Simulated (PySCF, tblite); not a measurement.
# selenium difluoride and chloride

A gas-phase complex of selenium difluoride and chloride; charge -1, singlet. The structure comes from a short search (6 tight-binding starts) and was relaxed by PBE0-D3(BJ)/def2-TZVPD; another way of binding may lie lower. No frequency run checks that it is a minimum.

Parts: 1 = selenium difluoride (F[Se]F), atoms 1–3; 2 = chloride ([Cl-]), atoms 4, charge -1.

```xyz
4

F    -1.247   -0.275   -0.041
Se    0.059    1.069    0.134
F     1.268   -0.208   -0.005
Cl    1.906    2.679    0.349
```
Atoms count from 1 in this order.

Contacts between parts, classed by geometry: Se2···Cl4 2.459 Å (bond).

The parts are joined by the bond Se2–Cl4, so these are energies of forming such bonds; deforming the relaxed parts to their shape in the adduct costs 7.5 kcal/mol, which the interaction energies leave out.

Interaction energies are complex less parts, with the parts frozen as they stand in it; counterpoise-corrected, in kcal/mol (PySCF).

Problem. How strongly do the parts interact, level by level?

Solution. 
```
                  level  interaction  superposition error removed
wB97M-D3(BJ)/def2-TZVPD       -38.41                        -0.20
 PBE0-D3(BJ)/def2-TZVPD       -43.72                        -0.22
```

Problem. What holds them together? Decompose the wB97M-D3(BJ)/def2-TZVPD energy: frozen parts, their antisymmetrised product, then relaxation.

Solution. electrostatic -75.2, Pauli repulsion +95.4, orbital relaxation -57.8, dispersion correction -1.0 kcal/mol, which sum to the value before the counterpoise correction; the Pauli term holds the exchange-correlation of the frozen density too. Of the attraction, 56 % is electrostatic, 43 % is orbital relaxation, 1 % is dispersion correction.

The parts were also relaxed and run alone, at the levels used for the complex: shieldings by PBE0/aug-pcSseg-2; core levels by delta-SCF with SCAN, aug-pcX-2 on the ionised atom and aug-pcseg-1 elsewhere, spin-free X2C (2p3/2 is the spin-free 2p value less a third of a first-order spin-orbit splitting).

Values alone: shielding of Se2 (ppm): -1849.9; shielding of Cl4 (ppm): 1149.3; F1 1s core level (eV): 693.01; F3 1s core level (eV): 693.01; Cl4 2p3/2 core level (eV): 196.90.

Problem. What does binding change?

Solution. 
```json
{"property": "shielding of Se2 (ppm)", "alone": "-1849.9", "in the complex": "-963.8", "change": "+886.1"}
{"property": "shielding of Cl4 (ppm)", "alone": "1149.3", "in the complex": "744.8", "change": "-404.4"}
{"property": "F1 1s core level (eV)", "alone": "693.01", "in the complex": "685.27", "change": "-7.75"}
{"property": "F3 1s core level (eV)", "alone": "693.01", "in the complex": "686.87", "change": "-6.14"}
{"property": "Cl4 2p3/2 core level (eV)", "alone": "196.90", "in the complex": "199.30", "change": "+2.40"}
```

Shieldings and excitations lack spin-orbit coupling, which matters at and next to atoms heavier than Zn.

Cost: 5 timed runs behind this (inputs of 4 atoms) took 6.6 to 50 s of wall time each (median 39 s), on one thread of Intel Xeon Platinum 8259CL. For example: PBE0/aug-pcSseg-2 NMR shielding in PySCF, 50 s. The hosts were shared with other jobs, which can slow a run.
